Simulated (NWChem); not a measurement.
System: Ga₂H₆; SMILES of its parts [GaH3].[GaH3]

Input file for NWChem:

```
start job
memory heap 200 mb stack 900 mb global 1100 mb
geometry units angstroms noautoz
  Ga     1.296528     0.027351     0.003467
  Ga    -1.296528    -0.027351     0.003467
  H     -0.024844     1.181454     0.007446
  H      1.953029     0.040821     1.413730
  H      1.943512     0.040772    -1.411240
  H      0.024844    -1.181454     0.007446
  H     -1.953029    -0.040821     1.413730
  H     -1.943512    -0.040772    -1.411240
end
basis spherical
  Ga library def2-svp
  H library def2-svp
end
dft
  xc xpbe96 cpbe96
  iterations 150
  mulliken
end
task dft energy
```

Output (shortened):

```
             Northwest Computational Chemistry Package (NWChem) 7.3.0
             --------------------------------------------------------

 C2V symmetry detected

                             Geometry "geometry" -> ""
                             -------------------------

 Output coordinates in angstroms (scale by  1.889725989 to convert to a.u.)

  No.       Tag          Charge          X              Y              Z
 ---- ---------------- ---------- -------------- -------------- --------------
    1 Ga                  31.0000     1.29681646     0.00000000     0.00001368
    2 Ga                  31.0000    -1.29681646     0.00000000     0.00001368
    3 H                    1.0000     0.00000000     1.18171518     0.00399268
    4 H                    1.0000     1.95345553     0.00000000     1.41027668
    5 H                    1.0000     1.94393961     0.00000000    -1.41469332
    6 H                    1.0000     0.00000000    -1.18171518     0.00399268
    7 H                    1.0000    -1.95345553     0.00000000     1.41027668
    8 H                    1.0000    -1.94393961     0.00000000    -1.41469332

 Effective nuclear repulsion energy (a.u.)     296.8598442670

      Symmetry information
      --------------------

 Group name             C2v
 Group number             16
 Group order               4
 No. of unique centers     4

  pbe96 is a nonlocal functional; adding pw91lda local functional.

                                 NWChem DFT Module
                                 -----------------

 Summary of "ao basis" -> "ao basis" (spherical)
 ------------------------------------------------------------------------------
       Tag                 Description            Shells   Functions and Types
 ---------------- ------------------------------  ------  ---------------------
 Ga                         def2-svp                12       32   5s4p3d
 H                          def2-svp                 3        5   2s1p

      Symmetry analysis of basis
      --------------------------

        a1         34
        a2         13
        b1         31
        b2         16

            General Information
            -------------------
          SCF calculation type: DFT
          Wavefunction type:  closed shell.
          No. of atoms     :     8
          No. of electrons :    68
           Alpha electrons :    34
            Beta electrons :    34
          Charge           :     0
          Spin multiplicity:     1
          Use of symmetry is: on ; symmetry adaption is: on
          Maximum number of iterations: 150
          AO basis - number of functions:    94
                     number of shells:    42
          Convergence on energy requested:  1.00D-06
          Convergence on density requested:  1.00D-05
          Convergence on gradient requested:  5.00D-04

              XC Information
              --------------
          PerdewBurkeErnzerhof Exchange Functional  1.000
            Perdew 1991 LDA Correlation Functional  1.000 local
           PerdewBurkeErnz. Correlation Functional  1.000 non-local

             Grid Information
             ----------------
          Grid used for XC integration:  medium
          Radial quadrature: Mura-Knowles
          Angular quadrature: Lebedev.
          Tag              B.-S. Rad. Rad. Pts. Rad. Cut. Ang. Pts.
          ---              ---------- --------- --------- ---------
          Ga                  1.30      112          11.0       590
          H                   0.35       45          12.0       434
          Grid pruning is: on
          Number of quadrature shells:   247
          Spatial weights used:  Erf1

      Superposition of Atomic Density Guess
      -------------------------------------

 Sum of atomic energies:       -3848.94739617

      Non-variational initial energy
      ------------------------------

 Total energy =   -3849.636770
 1-e energy   =   -5964.150254
 2-e energy   =    1817.653640
 HOMO         =      -0.353522
 LUMO         =       0.013533

      Symmetry analysis of molecular orbitals - initial
      -------------------------------------------------

  Numbering of irreducible representations:

     1 a1          2 a2          3 b1          4 b2

  Orbital symmetries:

     1 b1          2 a1          3 a1          4 b1          5 b1
     6 a1          7 b1          8 a1          9 b2         10 a2
    11 a1         12 b1         13 a1         14 b1         15 a1
    16 b1         17 b2         18 a2         19 a1         20 a1
    21 b2         22 b1         23 b1         24 a1         25 b2
    26 a2         27 a2         28 b1         29 a1         30 b1
    31 a1         32 b2         33 a1         34 b1         35 a2
    36 b1         37 a1         38 b2         39 a1         40 b1
    41 a1         42 a1         43 b1         44 b1

     ---------------------------------------------
      Total Density - Mulliken Population Analysis
     ---------------------------------------------

    Atom       Charge   Shell Charges
 -----------   ------   -------------------------------------------------------
    1 Ga  31    30.57   2.00  2.00  2.00  0.98  0.24  6.00  5.98  0.81  0.52  8.08  1.84  0.13
    2 Ga  31    30.57   2.00  2.00  2.00  0.98  0.24  6.00  5.98  0.81  0.52  8.08  1.84  0.13
    3 H    1     1.12   0.70  0.41  0.01
    4 H    1     1.15   0.69  0.45  0.01
    5 H    1     1.15   0.69  0.45  0.01
    6 H    1     1.12   0.70  0.41  0.01
    7 H    1     1.15   0.69  0.45  0.01
    8 H    1     1.15   0.69  0.45  0.01

   convergence    iter        energy       DeltaE   RMS-Dens  Diis-err
 ---------------- ----- ----------------- --------- --------- ---------
 d= 0,ls=0.0,diis     1  -3852.1405007549 -4.15D+03  8.60D-03  2.43D-01
 d= 0,ls=0.0,diis     2  -3852.1665612966 -2.61D-02  2.07D-03  1.79D-01
 d= 0,ls=0.0,diis     3  -3852.1775873553 -1.10D-02  1.10D-03  1.34D-02
 d= 0,ls=0.0,diis     4  -3852.1780678092 -4.80D-04  5.67D-04  2.88D-03
 d= 0,ls=0.0,diis     5  -3852.1784000257 -3.32D-04  8.16D-05  3.35D-05
  Resetting Diis
 d= 0,ls=0.0,diis     6  -3852.1784080814 -8.06D-06  6.87D-06  3.36D-07
 d= 0,ls=0.0,diis     7  -3852.1784081526 -7.12D-08  9.88D-07  4.25D-09

         Total DFT energy =    -3852.178408152564
      One electron energy =    -5961.592463938397
           Coulomb energy =     1964.160993730401
    Exchange-Corr. energy =     -151.606782211572
 Nuclear repulsion energy =      296.859844267004

 Numeric. integr. density =       67.999996046812

                  Occupations of the irreducible representations
                  ----------------------------------------------

                     irrep           alpha         beta
                     --------     --------     --------
                     a1               13.0         13.0
                     a2                4.0          4.0
                     b1               12.0         12.0
                     b2                5.0          5.0

                       DFT Final Molecular Orbital Analysis
                       ------------------------------------

 Vector   32  Occ=2.000000D+00  E=-2.917448D-01  Symmetry=a1
              MO Center= -4.1D-15,  3.1D-16,  8.7D-03, r^2= 5.4D+00
   Bfn.  Coefficient  Atom+Function         Bfn.  Coefficient  Atom+Function
  ----- ------------  ---------------      ----- ------------  ---------------
    14      0.232063  1 Ga pz                46      0.232063  2 Ga pz
    70      0.222908  4 H  s                 85      0.222908  7 H  s
    75     -0.220629  5 H  s                 90     -0.220629  8 H  s
    11     -0.135302  1 Ga pz                43     -0.135302  2 Ga pz
    71      0.121165  4 H  s                 86      0.121165  7 H  s

 Vector   33  Occ=2.000000D+00  E=-2.896497D-01  Symmetry=a1
              MO Center=  3.6D-15, -2.6D-14, -1.0D-02, r^2= 5.0D+00
   Bfn.  Coefficient  Atom+Function         Bfn.  Coefficient  Atom+Function
  ----- ------------  ---------------      ----- ------------  ---------------
    12      0.234125  1 Ga px                44     -0.234125  2 Ga px
    65     -0.190486  3 H  s                 80     -0.190486  6 H  s
    75      0.180950  5 H  s                 90      0.180950  8 H  s
    70      0.178442  4 H  s                 85      0.178442  7 H  s
     4      0.133258  1 Ga s                 36      0.133258  2 Ga s

 Vector   34  Occ=2.000000D+00  E=-2.724234D-01  Symmetry=b1
              MO Center= -1.8D-14,  8.9D-17, -3.7D-03, r^2= 5.8D+00
   Bfn.  Coefficient  Atom+Function         Bfn.  Coefficient  Atom+Function
  ----- ------------  ---------------      ----- ------------  ---------------
    70      0.239470  4 H  s                 75     -0.239958  5 H  s
    85     -0.239470  7 H  s                 90      0.239958  8 H  s
    14      0.217217  1 Ga pz                46     -0.217217  2 Ga pz
    17      0.134976  1 Ga pz                49     -0.134976  2 Ga pz
    71      0.133173  4 H  s                 76     -0.133405  5 H  s

 Vector   35  Occ=0.000000D+00  E=-7.178602D-02  Symmetry=a2
              MO Center= -2.0D-14, -7.1D-16,  2.9D-04, r^2= 5.7D+00
   Bfn.  Coefficient  Atom+Function         Bfn.  Coefficient  Atom+Function
  ----- ------------  ---------------      ----- ------------  ---------------
    16      0.599438  1 Ga py                48     -0.599438  2 Ga py
    13      0.361424  1 Ga py                45     -0.361424  2 Ga py
    10     -0.174088  1 Ga py                42      0.174088  2 Ga py
     7      0.056122  1 Ga py                39     -0.056122  2 Ga py

 Vector   36  Occ=0.000000D+00  E=-2.333950D-02  Symmetry=b1
              MO Center=  7.4D-15,  4.5D-16,  2.3D-03, r^2= 5.6D+00
   Bfn.  Coefficient  Atom+Function         Bfn.  Coefficient  Atom+Function
  ----- ------------  ---------------      ----- ------------  ---------------
     5      1.043769  1 Ga s                 37     -1.043769  2 Ga s
     4      0.719015  1 Ga s                 36     -0.719015  2 Ga s
    15     -0.634031  1 Ga px                47     -0.634031  2 Ga px
    71     -0.412142  4 H  s                 76     -0.412000  5 H  s
    86      0.412142  7 H  s                 91      0.412000  8 H  s

 Vector   37  Occ=0.000000D+00  E= 1.362006D-03  Symmetry=a1
              MO Center= -1.9D-13,  3.0D-14, -1.1D-03, r^2= 7.3D+00
   Bfn.  Coefficient  Atom+Function         Bfn.  Coefficient  Atom+Function
  ----- ------------  ---------------      ----- ------------  ---------------
    15      0.796054  1 Ga px                47     -0.796054  2 Ga px
    66      0.732049  3 H  s                 81      0.732049  6 H  s
    71     -0.414082  4 H  s                 76     -0.412232  5 H  s
    86     -0.414082  7 H  s                 91     -0.412232  8 H  s
     5      0.278320  1 Ga s                 37      0.278320  2 Ga s

     ---------------------------------------------
      Total Density - Mulliken Population Analysis
     ---------------------------------------------

    Atom       Charge   Shell Charges
 -----------   ------   -------------------------------------------------------
    1 Ga  31    30.86   2.00  2.00  1.99  1.13  0.14  6.00  5.98  1.06  0.50  8.00  1.83  0.22
    2 Ga  31    30.86   2.00  2.00  1.99  1.13  0.14  6.00  5.98  1.06  0.50  8.00  1.83  0.22
    3 H    1     1.05   0.72  0.32  0.01
    4 H    1     1.05   0.70  0.34  0.01
    5 H    1     1.05   0.70  0.34  0.01
    6 H    1     1.05   0.72  0.32  0.01
    7 H    1     1.05   0.70  0.34  0.01
    8 H    1     1.05   0.70  0.34  0.01

     -------------------------------------------
      Total Density - Lowdin Population Analysis
     -------------------------------------------

    Atom       Charge   Shell Charges
 -----------   ------   -------------------------------------------------------
    1 Ga  31    30.93   2.00  2.00  1.94  0.70  0.29  5.99  5.84  1.12  0.83  7.73  2.03  0.44
    2 Ga  31    30.93   2.00  2.00  1.94  0.70  0.29  5.99  5.84  1.12  0.83  7.73  2.03  0.44
    3 H    1     0.96   0.57  0.37  0.03
    4 H    1     1.06   0.59  0.44  0.02
    5 H    1     1.06   0.59  0.44  0.02
    6 H    1     0.96   0.57  0.37  0.03
    7 H    1     1.06   0.59  0.44  0.02
    8 H    1     1.06   0.59  0.44  0.02

     Multipole analysis of the density
     ---------------------------------

     L   x y z        total         alpha         beta         nuclear
     -   - - -        -----         -----         ----         -------
     0   0 0 0     -0.000000    -34.000000    -34.000000     68.000000

     1   1 0 0     -0.000000     -0.000000     -0.000000     -0.000000
     1   0 1 0     -0.000000     -0.000000     -0.000000      0.000000
     1   0 0 1      0.001443      0.000721      0.000721      0.000000

     2   2 0 0    -28.766779   -227.678099   -227.678099    426.589419
     2   1 1 0     -0.000000     -0.000000     -0.000000      0.000000
     2   1 0 1      0.000000      0.000000      0.000000      0.000000
     2   0 2 0    -26.892197    -18.432914    -18.432914      9.973631
     2   0 1 1     -0.000000     -0.000000     -0.000000      0.000000
     2   0 0 2    -30.497276    -29.498090    -29.498090     28.498903
```

Level: PBE/def2-SVP. Coordinates come from a PBE0/def2-SVP optimisation.
